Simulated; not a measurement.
Results of a calculation; reference values are marked as such.
All-electron atom: Ac+ in [Rn] 7s1 7p1 (not the ground configuration). Level of theory: scalar-relativistic Kohn-Sham, PBE, spin-polarised, spherical densities, finite nucleus; open shells are filled with parallel spins first (spin-orbit coupling, left out, can overturn this in heavy ions); Fermi nuclear charge, rms radius 5.6697 fm (a radial shooting solver on a logarithmic mesh with Libxc functionals). Some entries of the table are withheld. Estimate them.

| orbital | occ. | eigenvalue (hartree) | <r> (bohr) | <1/r> (bohr^-1) |
|---|---|---|---|---|
| 1s up | 1 | -3932.102 | 0.01433 | 115.7 |
| 1s down | 1 | -3932.102 | 0.01433 | 115.7 |
| 2s up | 1 | -726.2416 | 0.06021 | 27.25 |
| 2s down | 1 | -726.2413 | 0.06021 | 27.25 |
| 2p up | 3 | -610.2995 | 0.05562 | 23.16 |
| 2p down | 3 | -610.2992 | 0.05562 | 23.16 |
| 3s up | 1 | -181.3457 | 0.1553 | 10.07 |
| 3s down | 1 | -181.3455 | 0.1553 | 10.07 |
| 3p up | 3 | -148.8558 | 0.1588 | 8.909 |
| 3p down | 3 | -148.8555 | 0.1588 | 8.909 |
| 3d up | 5 | -119.1273 | 0.1442 | 8.297 |
| 3d down | 5 | -119.1271 | 0.1442 | 8.297 |
| 4s up | 1 | -45.28964 | 0.3378 | 4.380 |
| 4s down | 1 | -45.28920 | 0.3378 | 4.380 |
| 4p up | 3 | -34.65670 | 0.3625 | 3.884 |
| 4p down | 3 | -34.65622 | 0.3625 | 3.884 |
| 4d up | 5 | -23.43539 | 0.3773 | 3.507 |
| 4d down | 5 | -23.43484 | 0.3773 | 3.507 |
| 4f up | 7 | -11.36326 | 0.3787 | 3.154 |
| 4f down | 7 | -11.36269 | 0.3787 | 3.154 |
| 5s up | 1 | -9.95334 | 0.7143 | 1.942 |
| 5s down | 1 | -9.95229 | 0.7143 | 1.942 |
| 5p up | 3 | -6.74485 | 0.8046 | 1.679 |
| 5p down | 3 | -6.74364 | 0.8046 | 1.679 |
| 5d up | 5 | -3.25327 | 0.9606 | 1.372 |
| 5d down | 5 | -3.25130 | 0.9603 | 1.372 |
| 6s up | 1 | -1.79537 | 1.595 | 0.8204 |
| 6s down | 1 | -1.79032 | 1.593 | 0.8212 |
| 6p up | 3 | -1.03816 | (1) | 0.6584 |
| 6p down | 3 | -1.03023 | (2) | 0.6616 |
| 7s up | 1 | -0.38124 | (3) | 0.3206 |
| 7s down | 0 | -0.34157 | (4) | 0.3329 |
| 7p up | 1 | -0.24047 | 4.931 | 0.2522 |

Answer. 
(1) 6p up <r> (bohr): 1.953
(2) 6p down <r> (bohr): 1.943
(3) 7s up <r> (bohr): 3.902
(4) 7s down <r> (bohr): 3.774

Timing: the calculation behind this took 0.33 s of wall time on one thread of Intel Xeon Platinum 8375C. The host was shared with other jobs.
